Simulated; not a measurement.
Spin states of GeH3(iBu), started from a rough parent molecule geometry. Each multiplicity (1, 3) was relaxed separately from this start (or a copy with other small noise):

```xyz
17

Ge     1.8026     0.9521    -0.0369
C      0.5859    -0.1051     1.0341
C     -0.7803    -0.4683     0.3641
C     -0.5732    -1.5120    -0.6575
C     -1.4172     0.8359    -0.2284
H      3.1242     0.9446     0.7123
H      2.1463     0.3656    -1.3492
H      1.4300     2.3389    -0.2198
H      0.3472     0.4697     1.9431
H      1.0615    -1.0752     1.3366
H     -1.4335    -0.8189     1.1242
H      0.1051    -1.1810    -1.4504
H     -1.5764    -1.7349    -1.1569
H     -0.2160    -2.4158    -0.2817
H     -0.8289     1.1383    -1.0856
H     -1.3613     1.6253     0.5187
H     -2.4162     0.6409    -0.5666
```

Charge 0. Energies are electronic, without zero-point terms. Runs at multiplicity 5 are not shown (unconverged, doubtful or too high), so this orders the listed states alone. The multiplicity alone is fixed; the spatial state is the one that the search reached.

Results with PBE0/def2-TZVP (unrestricted):

| state | ΔE (kcal/mol) | <S²> | point group | bonding | Hessian |
|---|---|---|---|---|---|
| singlet | 0.0 | 0.00 | Cs | same bonds, tetrahedral | minimum |
| triplet | 74.2 | 2.01 | C1 | complex of C4H9 + GeH3 (closest contact H···H 3.0 Å), [CH2]C(C)C.[GeH3] | very flat minimum (lowest mode 7i cm⁻¹; its symmetry is not resolved) |

- singlet: distances Ge1–C2 1.969 Å, Ge1–H6 1.540 Å, Ge1–H7 1.540 Å, Ge1–H8 1.540 Å; angles at Ge1 108, 108, 108, 108, 112, 112°.
- triplet: distances Ge1–H6 1.539 Å, Ge1–H7 1.539 Å, Ge1–H8 1.539 Å; angles at Ge1 111, 111, 111°.

triplet: Which piece holds the spin is not read from the run.
triplet: Distances between the pieces and their soft modes are only loosely converged.
